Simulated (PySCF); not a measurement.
The aim was a calculation of H₃AlClNO, singlet, geometry from GFN2-xTB (such geometries of metal compounds can be far from the true shape) with LC-WPBE/6-31G, TDA (PySCF).

The PySCF input:
```python
from pyscf import gto, scf, dft, tdscf

mol = gto.Mole()
mol.atom = '''
    Al   -0.344621    0.029596    0.153292
    Cl    1.536900   -0.192687   -0.572725
    O    -0.721197   -0.639938    1.603217
    H    -1.010278   -0.996525    2.428700
    N    -1.563242    0.935345   -0.768364
    H    -2.514073    1.085004   -0.469674
    H    -1.410611    1.374541   -1.662678
'''
mol.basis = '6-31g'
mol.charge = 0
mol.spin = 0
mol.verbose = 4
mol.build()

mf = dft.RKS(mol)
mf.xc = 'lc_wpbe'
mf.kernel()
td = mf.TDA()
td.nstate = 5
td.kernel()
td.analyze()
```

Output, abridged:

```
PySCF version 2.14.0

[INPUT] verbose = 4
[INPUT] num. atoms = 7
[INPUT] num. electrons = 48
[INPUT] charge = 0
[INPUT] spin (= nelec alpha-beta = 2S) = 0
[INPUT] symmetry False subgroup None
[INPUT] Mole.unit = angstrom
[INPUT] Symbol           X                Y                Z      unit          X                Y                Z       unit  Magmom
[...]
nuclear repulsion = 200.9179702674
number of shells = 30
number of NR pGTOs = 148
number of NR cGTOs = 50
basis = 6-31g
ecp = {}

******** <class 'pyscf.dft.rks.RKS'> ********
method = RKS
initial guess = minao
damping factor = 0
level_shift factor = 0
DIIS = <class 'pyscf.scf.diis.CDIIS'>
diis_start_cycle = 1
diis_space = 8
diis_damp = 0
SCF conv_tol = 1e-09
SCF conv_tol_grad = None
SCF max_cycles = 50
direct_scf = True
direct_scf_tol = 1e-13
XC library pyscf.dft.libxc version 7.1.2
    S. Lehtola, C. Steigemann, M. J. T. Oliveira, and M. A. L. Marques,  SoftwareX 7, 1–5 (2018)
XC functionals = lc_wpbe
    O. A. Vydrov and G. E. Scuseria,  J. Chem. Phys. 125, 234109 (2006)
radial grids:
    Treutler-Ahlrichs [JCP 102, 346 (1995); DOI:10.1063/1.469408] (M4) radial grids

becke partition: Becke, JCP 88, 2547 (1988); DOI:10.1063/1.454033
pruning grids: <function nwchem_prune>
grids dens level: 3
symmetrized grids: False
atomic radii adjust function: <function treutler_atomic_radii_adjust>
small_rho_cutoff = 0
Set gradient conv threshold to 3.16228e-05
Initial guess from minao.
tot grids = 95472
init E= -834.403768734966
[...]
cycle= 1 E= -834.035317216991  delta_E= 0.368  |g|= 0.767  |ddm|= 2.43
[...]
cycle= 2 E= -834.052588919899  delta_E= -0.0173  |g|= 0.762  |ddm|= 1.05
[...]
cycle= 3 E= -834.158571265597  delta_E= -0.106  |g|= 0.0562  |ddm|= 0.482
[...]
cycle= 4 E= -834.159338893406  delta_E= -0.000768  |g|= 0.0266  |ddm|= 0.0769
[...]
cycle= 5 E= -834.15951695308  delta_E= -0.000178  |g|= 0.00702  |ddm|= 0.0275
[...]
cycle= 6 E= -834.159530601326  delta_E= -1.36e-05  |g|= 0.00137  |ddm|= 0.00835
[...]
cycle= 7 E= -834.159532015844  delta_E= -1.41e-06  |g|= 0.000267  |ddm|= 0.00341
[...]
cycle= 8 E= -834.159532087956  delta_E= -7.21e-08  |g|= 4.44e-05  |ddm|= 0.000835
[...]
cycle= 9 E= -834.159532090335  delta_E= -2.38e-09  |g|= 5.83e-06  |ddm|= 0.00018
[...]
cycle= 10 E= -834.159532090372  delta_E= -3.62e-11  |g|= 1.16e-06  |ddm|= 2.26e-05
[...]
Extra cycle  E= -834.159532090372  delta_E= -6.82e-13  |g|= 4.73e-07  |ddm|= 3.11e-06
converged SCF energy = -834.159532090372
<class 'pyscf.tdscf.rks.TDA'> does not have attributes  nstate

******** <class 'pyscf.tdscf.rks.TDA'> for <class 'pyscf.dft.rks.RKS'> ********
nstates = 3 singlet
deg_eia_thresh = 1.000e-03
wfnsym = None
conv_tol = 1e-05
eigh lindep = 1e-12
eigh level_shift = 0
eigh max_cycle = 100

Excitation energies (eV)
[6.5303077  7.86532088 8.0420587 ]

** Singlet excitation energies and oscillator strengths **
Excited State   1:      6.53031 eV    189.86 nm  f=0.0397
      24 -> 25       -0.68002
      24 -> 28        0.14818
Excited State   2:      7.86532 eV    157.63 nm  f=0.0316
      21 -> 25        0.16843
      21 -> 27        0.12327
      23 -> 25        0.59117
      23 -> 27        0.15605
      24 -> 26       -0.25034
Excited State   3:      8.04206 eV    154.17 nm  f=0.0115
      20 -> 25        0.13958
      20 -> 27        0.15133
      22 -> 25       -0.63750
      22 -> 27       -0.10021
      24 -> 27       -0.15938

** Transition electric dipole moments (AU) **
state          X           Y           Z        Dip. S.      Osc.
  1        -0.1382     -0.4196     -0.2297      0.2479      0.0397
  2         0.3105      0.0383     -0.2568      0.1638      0.0316
  3         0.0671      0.2035      0.1114      0.0583      0.0115

** Transition velocity dipole moments (imaginary part, AU) **
state          X           Y           Z        Dip. S.      Osc.
  1        -0.0350     -0.1062     -0.0581      0.0159      0.0441
  2         0.1462     -0.0303     -0.0326      0.0233      0.0538
  3         0.0301      0.0915      0.0501      0.0118      0.0266

** Transition magnetic dipole moments (imaginary part, AU) **
state          X           Y           Z
  1         0.5487      0.1593     -0.6212
  2        -0.2309     -0.7014     -0.3837
  3         0.6562     -0.4789      0.4801
```

Why isn't this the intended calculation, and what should change?

td.nstate is no attribute, so the default of three states ran. The run ends without an error and gives excitation energies of 6.53, 7.87, 8.04 eV, where the correct input gives 6.53, 7.87, 8.04, 8.10, 8.62 eV. Mend: td.nstates.
```diff
 td = mf.TDA()
-td.nstate = 5
+td.nstates = 5
 td.kernel()
```
